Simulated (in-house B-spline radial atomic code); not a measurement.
Radial electron density of the bohrium ion Bh¹⁰⁵⁺, 1s2. Level of theory: Dirac-Hartree-Fock, average of configuration, Fermi nucleus of rms radius 5.97332 fm; calculated with a B-spline radial code for spherical atoms.

Columns: r (bohr), 4πr²n(r) (electrons per bohr), bar.

```
0.000187    5.079 ##
0.000209    5.972 ##
0.000234    7.009 ##
0.000262    8.197 ###
0.000293    9.541 ###
0.000328    11.08 ###
0.000367    12.83 ####
0.000411    14.83 #####
 0.00046    17.08 #####
0.000515    19.63 ######
0.000577    22.52 #######
0.000645     25.7 ########
0.000722    29.31 #########
0.000808    33.32 ##########
0.000905    37.81 ############
 0.00101    42.61 #############
 0.00113    47.99 ###############
 0.00127    54.11 #################
 0.00142    60.46 ###################
 0.00159    67.37 #####################
 0.00178    74.72 #######################
 0.00199    82.35 ##########################
 0.00223    90.42 ############################
 0.00249     98.4 ###############################
 0.00279    106.6 #################################
 0.00312    114.5 ####################################
  0.0035    122.1 ######################################
 0.00391    128.8 ########################################
 0.00438    134.5 ##########################################
  0.0049    138.7 ###########################################
 0.00549    141.2 ############################################
 0.00614    141.6 ############################################
 0.00687    139.7 ###########################################
 0.00769    135.3 ##########################################
 0.00861    128.3 ########################################
 0.00964    118.8 #####################################
  0.0108    107.1 #################################
  0.0121    93.78 #############################
  0.0135    79.93 #########################
  0.0151    65.51 ####################
  0.0169    51.49 ################
  0.0189    38.75 ############
  0.0212    27.47 #########
  0.0237    18.58 ######
  0.0266     11.6 ####
  0.0297    6.897 ##
  0.0333    3.707 #
  0.0372    1.861 #
```

On this grid the curve has 1 maximum, near 0.00614 bohr.

The 1s1/2 radial function P(r) = rR(r), positive near the nucleus, with its small component Q(r) (sign convention: Q ≈ (P' + κP/r)/2c):

```
r (bohr)      P        Q
0.000187  1.492  -0.5588
0.000234  1.738  -0.6964
0.000293  2.013  -0.8465
0.000367  2.323    -1.01
 0.00046  2.669    -1.19
0.000577  3.056   -1.386
0.000722  3.478   -1.599
0.000905  3.944   -1.831
 0.00113  4.437   -2.075
 0.00142  4.976   -2.339
 0.00178  5.527   -2.609
 0.00223  6.077   -2.877
 0.00279  6.597    -3.13
  0.0035  7.059   -3.354
 0.00438  7.405   -3.522
 0.00549  7.588   -3.611
 0.00687  7.547   -3.593
 0.00861  7.231   -3.442
  0.0108  6.609   -3.146
  0.0135  5.708   -2.717
  0.0169  4.582    -2.18
  0.0212  3.346   -1.592
  0.0266  2.175   -1.034
  0.0333   1.23  -0.5847
```

Timing: a run of the calculation behind this took 0.13 s of wall time on one thread (processor not recorded).
